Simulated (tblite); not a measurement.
Species: C₃H₁₄BNSi₂.
Cartesian coordinates in Å at the GFN2-xTB level; atoms count from 1:
```xyz
21
C3H14BNSi2 angstrom
C     -2.0074   -0.2039   -1.3309
C     -1.2267    0.3415   -0.1282
C     -2.1831    0.5329    1.0555
B     -0.0385   -0.6465    0.2629
N      1.3213   -0.2847    0.1880
Si     1.8282    1.3039   -0.3792
Si     2.5907   -1.4079    0.6556
H     -1.3542   -0.3067   -2.1952
H     -2.8266    0.4639   -1.5963
H     -2.4245   -1.1822   -1.1012
H     -0.8524    1.3342   -0.4067
H     -1.6607    0.9745    1.9022
H     -2.5927   -0.4248    1.3700
H     -3.0114    1.1865    0.7832
H     -0.3116   -1.7293    0.6302
H      1.3301    2.3257    0.5444
H      3.2926    1.3152   -0.3780
H      1.3390    1.5039   -1.7446
H      3.4114   -1.6747   -0.5294
H      3.3866   -0.7689    1.7078
H      1.9809   -2.6354    1.1535
```

All values are computed: GFN2-xTB (tblite) harmonic vibrations without scaling, gas phase. The method is semi-empirical: single wavenumbers can be off by several per cent or more. Modes of hydrogen on boron and silicon can be 10 to 20 % off. One conformer, not necessarily the lowest. The optimisation stopped once no atom felt more than 0.01 eV/Å.

Lowest wavenumbers of the output (negative numbers stand for imaginary wavenumbers):
```
mode    cm-1
  1     -23.9
  2      49.8
  3      77.6
  4     140.3
  5     155.6
  6     204.9
  7     206.5
  8     230.0
```

**Question.** Is this structure a minimum?

**Answer.** Not by this Hessian. 1 mode is imaginary beyond 20i (24i cm⁻¹), so at this level the point lies at or near a first-order saddle. The curvature is small, so loose convergence or finite differences may be the whole cause.

**Question.** Which atoms move in the imaginary mode?

**Answer.** 24i: C1 (methyl carbon) 22 %, C3 (methyl carbon) 20 %, Si6 (SiH3 silicon) 11 %. These are shares of the mass-weighted motion.

**Question.** What is the remedy?

**Answer.** Step along that mode in both directions, optimise again with tighter thresholds and repeat the frequencies. The zero-point energy of this point (100.3 kcal/mol) counts the 56 real modes alone, and thermal corrections from it aren't those of a minimum.

The GFN2-xTB harmonic vibrations run behind this (21 atoms in its input) took 1.4 s of wall time on one thread of Arm Neoverse N1, with a peak memory of 0.18 GiB. The host was shared, so the time is rough.
